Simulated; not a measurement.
Values are calculated unless marked as measured or tabulated.
Q: Coulomb parameter of the 5f shell of the mendelevium ion Md+ in the model configuration [Rn] 5f11 6d2 7s1, as a second difference U = [E(n + 1) + E(n - 1) - 2 E(n)] / (1)^2 with all orbitals relaxed. "Bare": the charge of the atom changes with n. "Screened": the 6d shell takes up the change at fixed total charge, which measures U(5f,5f) + U(6d,6d) - 2 U(5f,6d). Code: a radial shooting solver on a logarithmic mesh with Libxc functionals. Model: scalar-relativistic Kohn-Sham, PBEsol, spin-unpolarised, spherical densities, point nucleus. Estimate both.

A: U(bare) = 13.592 eV, U(screened by 6d) = 3.612 eV, against the Slater integral F0(5f,5f) = 24.454 eV with frozen orbitals.

Time and hardware: 5 timed runs behind this took 0.21 to 0.23 s of wall time each (median 0.22 s), on one thread (processor not recorded).
